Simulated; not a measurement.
Cost and result for the atomization energy of `N[Si]1(O)C[SiH2]1` (12 atoms, 12 bonds).

```tsv
atom	x (Å)	y (Å)	z (Å)
N1	1.775	0.966	0.332
Si2	0.214	0.604	-0.220
O3	-0.386	1.919	-0.999
C4	-0.823	-0.360	0.976
Si5	-0.593	-1.470	-0.598
H6	2.117	0.581	1.195
H7	2.514	1.260	-0.283
H8	-0.924	1.726	-1.769
H9	-0.424	-0.716	1.925
H10	-1.847	-0.002	1.098
H11	0.239	-2.680	-0.369
H12	-1.861	-1.828	-1.290
```

Total charge 0; spin multiplicity 1. The geometry is a stationary point of PBE0-D4/def2-TZVP. It is one conformer, not always the lowest. Program: an electronic-structure code. All runs use 4 threads of an Intel Xeon Platinum 8259CL on a shared host. Times are those of one run each, without the atoms' runs, and a repeat can differ threefold. Electronic energies, without spin–orbit coupling; frozen cores. CCSD(T)/CBS adds CCSD(T) − MP2 in def2-TZVPP to the MP2 limit, and its time is that of the two runs behind it. T1 = 0.012. B3LYP takes the VWN-RPA correlation (the form of Gaussian; ORCA's B3LYP/G).

CCSD(T)/CBS is a level of theory with its own doubt, some kJ/mol a heavy atom from the limit and from the frozen cores, so smaller differences don't rank the functionals.

```json
{"level": "PBE-D4/def2-TZVPP (with forces)", "functions": "275", "wall time": "2.9 s"}
{"level": "PBE0-D4/def2-TZVPP", "functions": "275", "wall time": "3.6 s"}
{"level": "r2SCAN-D4/def2-TZVPP (with forces)", "functions": "275", "wall time": "4.9 s"}
{"level": "B3LYP-D4/def2-TZVPP (with forces)", "functions": "275", "wall time": "6 s"}
{"level": "B2PLYP/def2-TZVPP", "functions": "275", "wall time": "6.5 s"}
{"level": "ωB97X-V/def2-TZVPP", "functions": "275", "wall time": "9 s"}
{"level": "ωB97M-V/def2-TZVPP (with forces)", "functions": "275", "wall time": "12 s"}
{"level": "MP2/def2-QZVPP", "functions": "521", "wall time": "25 s"}
{"level": "CCSD(T)/def2-TZVPP", "functions": "275", "wall time": "2 min"}
{"level": "CCSD(T)/CBS(def2)", "functions": "–", "wall time": "2.4 min"}
```

Task: What atomization energy does each give, and how far from CCSD(T)/CBS? (Estimate.)

Result: Computed: 
```tsv
level	atomization (kcal/mol)	difference from CCSD(T)/CBS	per bond
PBE-D4/def2-TZVPP (with forces)	1032.6	12.1	1.0
PBE0-D4/def2-TZVPP	1015.2	-5.3	-0.4
r2SCAN-D4/def2-TZVPP (with forces)	1020.1	-0.4	0.0
B3LYP-D4/def2-TZVPP (with forces)	1017.1	-3.4	-0.3
B2PLYP/def2-TZVPP	1004.9	-15.6	-1.3
ωB97X-V/def2-TZVPP	1024.6	4.1	0.3
ωB97M-V/def2-TZVPP (with forces)	1022.6	2.1	0.2
MP2/def2-QZVPP	1021.5	1.0	0.1
CCSD(T)/def2-TZVPP	988.4	-32.1	-2.7
CCSD(T)/CBS(def2)	1020.5	0.0	0.0
```

The D4 term adds +10.6 kcal/mol with B3LYP and +5.6 kcal/mol with PBE0; it sums over pairs of atoms, weighted by their polarisabilities, and B3LYP, whose exchange is more repulsive, gets the larger term. From PBE to PBE0 (25 % exact exchange), in def2-TZVPP and without D4, the atomization energy moves by −16.4 kcal/mol: exact exchange takes away binding that semilocal exchange gives to molecules. In def2-TZVPP, CCSD(T) changes the Hartree–Fock value by +269.2 kcal/mol (the triples alone add +15.6 kcal/mol) and MP2 changes it by +283.0 kcal/mol; breaking electron pairs costs correlation energy, which Hartree–Fock lacks.
